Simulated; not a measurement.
Isolated molecules relaxed with PBE0-D4/def2-TZVP; ΔE leaves out vibrations. CCSD(T)/CBS adds triple-zeta CCSD(T) − MP2 to the extrapolated MP2 energy (def2 sets, frozen cores). DFT in def2-TZVPP. B3LYP here is the variant with VWN-RPA as its local correlation; programs differ in this. For Ge outer-core shells are correlated without core-valence functions, which leaves a few kJ/mol of doubt a bond. Scalar relativity is left out up to krypton. One conformer a species, not always the lowest.

Reaction (formal exchange of groups at a Ge–Si bond): `[AlH2][CH2][SiH2][GeH3]` + `O[SiH2][SiH3]` → `O[SiH2][SiH2][GeH3]` + `[AlH2][CH2][SiH3]`

`[AlH2][CH2][SiH2][GeH3]`:

Cartesian coordinates in Å:
```
Al 1.286 1.185 -0.218
C 1.286 -0.675 0.469
Si -0.289 -1.442 -0.142
Ge -1.753 0.438 0.006
H 1.692 2.393 0.733
H 1.243 1.358 -1.799
H 1.299 -0.663 1.563
H 2.160 -1.239 0.126
H -0.840 -2.591 0.629
H -0.208 -1.833 -1.574
H -2.474 0.647 1.348
H -2.704 0.790 -1.146
H -0.697 1.632 0.005
```

`O[SiH2][SiH3]`:

```xyz
9

O     0.553    1.996   -0.042
Si    0.826    0.433    0.426
Si   -0.929   -1.003   -0.180
H     0.421    2.162   -0.977
H     2.093   -0.095   -0.160
H     0.975    0.483    1.902
H    -0.604   -2.400    0.218
H    -1.128   -0.973   -1.657
H    -2.207   -0.604    0.470
```

`O[SiH2][SiH2][GeH3]`:

```xyz
12

O    -1.801    1.353    0.082
Si   -0.532    1.347   -0.980
Si    1.181    0.169    0.085
Ge    0.334   -1.887    0.933
H    -2.602    1.807   -0.182
H    -0.122    2.737   -1.336
H    -0.899    0.665   -2.255
H     1.761    0.970    1.198
H     2.262   -0.104   -0.904
H    -0.352   -2.679   -0.194
H    -0.697   -1.625    2.041
H     1.466   -2.754    1.511
```

`[AlH2][CH2][SiH3]`:

Cartesian coordinates in Å:
```
Al 1.158 -0.374 1.320
C -0.593 -0.194 0.486
Si -0.528 0.397 -1.283
H 1.946 -1.748 1.217
H 1.800 0.860 2.085
H -1.106 -1.163 0.495
H -1.200 0.520 1.054
H 0.266 -0.549 -2.116
H 0.137 1.727 -1.361
H -1.879 0.524 -1.897
```

```csv
level,ΔE (kJ/mol),difference from CCSD(T)/CBS
PBE-D4,7.3,7.2
PBE0-D4,4.2,4.1
B3LYP-D4,-2.5,-2.6
r2SCAN,3.5,3.4
MP2/def2-TZVPP,-2.7,-2.8
SCS-MP2/def2-TZVPP,-5.5,-5.6
HF/def2-QZVPP,-20.5,-20.6
SCS-MP2/def2-QZVPP,-4.7,-4.8
HF/CBS(def2),-20.5,-20.6
CCSD/CBS(def2),-2.8,-2.9
CCSD(T)/CBS,0.1,0
```

Largest T1 diagnostic among the species: 0.012.

In def2-TZVPP, CCSD(T) changes the Hartree–Fock value by +19.1 kJ/mol (the triples alone add +3.0 kJ/mol) and MP2 changes it by +17.9 kJ/mol. The D4 term adds +4.8 kJ/mol with B3LYP and +2.4 kJ/mol with PBE0; it sums over pairs of atoms, weighted by their polarisabilities, and B3LYP, whose exchange is more repulsive, gets the larger term.

CCSD(T)/CBS has its own doubt, a few kJ/mol and more with outer-core shells, so smaller differences from it don't rank the levels.

Wall times of runs on species here (9 to 13 atoms): PBE-D4/def2-TZVPP single point (4 runs), 1.6 to 3.1 s each on 2 to 4 threads; PBE0-D4/def2-TZVPP single point (4 runs), 1.7 to 4.2 s each on 2 to 4 threads; B3LYP-D4/def2-TZVPP single point (4 runs), 2.6 to 6.5 s each on 2 to 4 threads; PBE0-D4/def2-TZVP relaxation (4 runs), 10 s to 2.1 min each on 2 to 4 threads; PBE0-D4/def2-TZVP vibrational analysis (3 runs), 61 s to 3.5 min each on 2 to 4 threads; CCSD(T)/def2-TZVPP single point (4 runs), 2.4 s to 3.8 min each on 2 to 4 threads, plus one NVIDIA H100 GPU for one of the runs. They ran on various AMD EPYC, Arm Neoverse and Intel Xeon processors. The hosts and some GPUs were shared, and the program was a development build.
